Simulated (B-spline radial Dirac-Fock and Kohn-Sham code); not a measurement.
**Magnetic form factor of the 6d shell of Np⁵⁺**

System: neptunium as Np⁵⁺, 1s2 2s2 2p6 3s2 3p6 3d10 4s2 4p6 4d10 4f14 5s2 5p6 5d10 5f1 6s2 6p6 6d1 (an excited configuration).

The computed values come from a radial atomic solver: relativistic Hartree-Fock (Dirac-Fock) wave functions, averaged over the configuration. ⟨j_K⟩ is the integral of the 6d radial density with the spherical Bessel function j_K(4πsr), s = sin θ/λ.

```
s (Å⁻¹)     ⟨j0⟩     ⟨j2⟩     ⟨j4⟩
      0   1.0000   0.0000   0.0000
   0.05   0.9103   0.0353   0.0005
   0.06   0.8731   0.0495   0.0009
   0.08   0.7841   0.0825   0.0028
    0.1   0.6810   0.1188   0.0063
   0.13   0.5143   0.1717   0.0157
   0.16   0.3518   0.2138   0.0306
    0.2   0.1692   0.2422   0.0572
   0.26   0.0021   0.2218   0.1000
   0.33  -0.0496   0.1409   0.1299
   0.41  -0.0187   0.0488   0.1221
   0.52   0.0284  -0.0085   0.0693
   0.67   0.0275  -0.0009   0.0102
   0.85   0.0019   0.0176  -0.0034
   1.07  -0.0044   0.0124   0.0076
   1.36   0.0039   0.0001   0.0102
```

Radial moments of the shell: ⟨r²⟩ = 5.067, ⟨r⁴⟩ = 36.96, ⟨r⁶⟩ = 366.0 in powers of bohr.
